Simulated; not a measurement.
A set of 12 reactions (isomerisation), with CCSD(T)/CBS values in kJ/mol:

```csv
reaction,ΔE
`[SiH3]B1C[SiH2]1` → `[SiH3]C1B[SiH2]1`,-25.0
`C[Si@H]1O[C@@H]1I` → `OC1(I)C[SiH2]1`,132.5
`CC1(C)C=C1F` → `C=C=C(F)CC`,-91.1
`FC1C[SiH2]S1` → `C[Si@H]1S[C@H]1F`,16.1
`C[Si]1(C)CC1` → `C1CC[SiH2]C1`,-47.9
`[SiH3]BB1CC1` → `BC1(B)C[SiH2]1`,-78.4
`O=C1OC1F` → `O=C=C(O)F`,55.7
`NC1=COC1` → `CC(=N)C=O`,-134.5
`CCCC(O)CCC` → `CCCCC(O)CC`,-1.9
`CC[O][GaH2]` → `CO[CH2][GaH2]`,143.5
`O=COCF` → `FC1OCO1`,95.2
`CO[SiH]1C=N1` → `NC1=C[SiH2]O1`,-67.7
```

Computed with an electronic-structure code on PBE0-D4/def2-TZVP structures; ΔE is electronic, products minus reactants. CCSD(T)/CBS adds triple-zeta CCSD(T) − MP2 to the extrapolated MP2 energy (def2 sets, frozen cores). This one scheme is used for every species. DFT in def2-TZVPP. B3LYP here is the variant with VWN-RPA as its local correlation; programs differ in this. def2 core potentials past Kr. For Ga, I outer-core shells are correlated without core-valence functions, which leaves a few kJ/mol of doubt a bond. Scalar relativity is left out up to krypton. Each species was taken in one conformer, which may not be the lowest.

(1) Give the mean, mean absolute and largest difference (level minus CCSD(T)/CBS, kJ/mol) for: PBE-D4, r2SCAN-D4, B3LYP-D4, ωB97X-V, ωB97M-V, PBE, r2SCAN, PBE0, B3LYP, MP2/def2-TZVPP, SCS-MP2/def2-TZVPP, CCSD/def2-TZVPP, MP2/def2-QZVPP, CCSD/CBS(def2). (Estimate.)

The largest T1 diagnostic in the set is 0.016, for `O=C1OC1F` (customary mark 0.02).

CCSD(T)/CBS is a level of theory with its own doubt, and the functionals carry their triple-zeta basis error, so these figures describe this set and don't rank the functionals.

Results:

(1) The program gave:
```
             level  mean  mean absolute  largest
            PBE-D4   3.6            9.9     32.3
         r2SCAN-D4   3.1            7.4     25.5
          B3LYP-D4   0.4            7.4     20.8
           ωB97X-V   1.5            5.7     14.0
           ωB97M-V  -0.4            2.7     -6.2
               PBE   4.6           10.5     37.4
            r2SCAN   3.2            7.6     26.4
              PBE0   2.4            9.3     25.5
             B3LYP   1.9           10.0     29.5
    MP2/def2-TZVPP   1.1            5.7    -18.5
SCS-MP2/def2-TZVPP   0.5            4.9    -11.9
   CCSD/def2-TZVPP  -0.2            2.5     -6.1
    MP2/def2-QZVPP   1.0            6.4    -19.4
    CCSD/CBS(def2)  -0.4            1.8      3.8
```

Wall-clock times of runs on species here (6 to 24 atoms): PBE-D4/def2-TZVPP single point (24 runs), 1.1 to 5.5 s each on 2 to 4 threads, plus one NVIDIA H100 GPU for 2 of the runs; wB97X-V/def2-TZVPP single point (24 runs), 2.9 to 16 s each on 2 to 4 threads, plus one NVIDIA H100 GPU for 2 of the runs; CCSD(T)/def2-QZVPP single point, 16 s on one NVIDIA H100 GPU, with 2 threads; PBE0-D4/def2-TZVP vibrational analysis (11 runs), 70 s to 5.1 min each on 2 to 4 threads. They ran on various AMD EPYC, Arm Neoverse and Intel Xeon processors (where recorded). Some hosts and some GPUs were shared, so the times are rough. The program was a development build.
